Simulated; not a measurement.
Input:

Input:
```yaml
crystal:
  periodic: [false, false, false]
  atoms:
    - {symbol: Be, position_ang: [0.80158953, 0.46523350, 0.95117903]}
    - {symbol: Cl, position_ang: [0.85700303, 0.15872987, -1.01800888]}
    - {symbol: Cl, position_ang: [-1.04561233, -0.26819657, 0.79420205]}
basis:
  gaussian:
    orbitals: def2-TZVP
hamiltonian:
  xc: b3lyp
  dispersion: d3bj
magnetization: {spin_polarized: true, initial_magnetization: 2}
phonons: {temperatures: {t_min: 298.15, t_max: 298.15, t_step: 100}}
```

Question: What final total energy does it print?

Answer: -935.18620 Eh (B3LYP-D3(BJ)/def2-TZVP), for bent BeCl2 in a triplet state (unrestricted, ⟨S²⟩ = 2.004). This is an excited state; the ground state of BeCl2 is a linear singlet. The basis has 93 functions.
